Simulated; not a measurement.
Reactions of `C[BH][GeH2][SiH3]`.

Calculated with an electronic-structure code (gas phase, PBE0-D4/def2-TZVP geometries, no zero-point term in ΔE). CCSD(T)/CBS is the MP2 limit (def2-TZVPP, def2-QZVPP) plus CCSD(T) − MP2 in def2-TZVPP, frozen cores. This one scheme is used for every species. Double bonds are as drawn, so ΔE can hold a change between cis and trans. DFT in def2-TZVPP. For Ge outer-core shells are correlated without core-valence functions, which leaves a few kJ/mol of doubt a bond. Scalar relativity is left out up to krypton. One conformer a species, not always the lowest.

| reaction | CCSD(T)/CBS(def2) (kJ/mol) |
| --- | --- |
| `C[BH][GeH2][SiH3]` + `[SiH3][GeH2][SiH3]` → `[SiH3][GeH2][SiH2][GeH2][SiH3]` + `BC` | -30 |
| `C[BH][GeH2][SiH3]` + `CNCOC` → `CBCOC` + `C[NH][GeH2][SiH3]` | -33 |
| `C[BH][GeH2][SiH3]` + `C=C(F)SC` → `C=C(F)S[SiH3]` + `C[BH][GeH2][CH3]` | -56 |
| `C[BH][GeH2][SiH3]` + `[SiH3]Cl` → `[SiH3][GeH2][Cl]` + `CB[SiH3]` | 45 |
| `C[BH][GeH2][SiH3]` + `O[SiH](F)F` → `F[SiH](F)O[SiH3]` + `C[BH][GeH3]` | ? |
| `C[BH][GeH2][SiH3]` + `F[SiH2]N[SiH3]` → `F[SiH2]N([SiH3])[SiH3]` + `C[BH][GeH3]` | -28 |
| `C[BH][GeH2][SiH3]` + `O/C=C\Cl` → `CB/C=C/Cl` + `[OH][GeH2][SiH3]` | -101 |
| `C[BH][GeH2][SiH3]` + `OBF` → `[OH][GeH2][SiH3]` + `CBBF` | 167 |
| `C[BH][GeH2][SiH3]` + `C[SiH]1NCS1` → `C[BH][GeH2][CH3]` + `[SiH3][SiH]1NCS1` | ? |
| `C[BH][GeH2][SiH3]` + `NC(O)(O)F` → `NC(O)(F)O[SiH3]` + `C[BH][GeH3]` | ? |

(1) Fill in the missing values. (An estimate is asked.)

Largest T1 diagnostic: 0.013, for `OBF`.

## Answers

(1) Computed: `C[BH][GeH2][SiH3]` + `O[SiH](F)F` → `F[SiH](F)O[SiH3]` + `C[BH][GeH3]`: -77.7 kJ/mol; `C[BH][GeH2][SiH3]` + `C[SiH]1NCS1` → `C[BH][GeH2][CH3]` + `[SiH3][SiH]1NCS1`: +54.8 kJ/mol; `C[BH][GeH2][SiH3]` + `NC(O)(O)F` → `NC(O)(F)O[SiH3]` + `C[BH][GeH3]`: -55.6 kJ/mol.

Wall-clock times of runs on species here (5 to 17 atoms): PBE0-D4/def2-TZVPP single point (27 runs), 1.1 to 6.5 s each on 2 to 4 threads, plus one NVIDIA H100 GPU for one of the runs; CCSD(T)/def2-TZVPP single point (27 runs), 2 s to 13 min each on 2 to 4 threads, plus one NVIDIA H100 GPU for 2 of the runs. They ran on various AMD EPYC, Arm Neoverse and Intel Xeon processors (where recorded). Some hosts and some GPUs were shared, so the times are rough. The program was a development build.
